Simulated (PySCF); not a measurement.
C₃H₈AlCl, SMILES CC[CH2][AlH][Cl]. Heavy atoms are numbered as in [AlH:1]([Cl:2])[CH2:4][CH2:5][CH3:6]. Hydrogens are named by the atom that carries them.

Geometry: B3LYP-D3(BJ)/def2-SVP. Other conformers were not sampled.

Level of theory: CAM-B3LYP/def2-TZVP (PySCF).

ESP charges are fitted to the potential on shells at 1.4 to 2.0 van der Waals radii. Atomic charges (e), one atom of each kind:

| atom | meta-Löwdin | IAO | Löwdin | ESP fit |
|---|---|---|---|---|
| Al1 (AlH) | 0.75 | 0.92 | -0.03 | 0.74 |
| Cl2 | -0.35 | -0.37 | 0.25 | -0.33 |
| H on Al1 | -0.15 | -0.22 | -0.11 | -0.26 |
| C4 (CH2) | -0.50 | -0.63 | -0.42 | -0.31 |
| C5 (CH2) | -0.16 | -0.22 | -0.31 | 0.44 |
| C6 (CH3) | -0.32 | -0.40 | -0.32 | -0.40 |
| H on C4 | 0.11 | 0.14 | 0.15 | 0.03 |
| H on C5 | 0.09 | 0.12 | 0.14 | -0.09 |
| H on C6 | 0.10 | 0.13 | 0.12 | 0.09 |
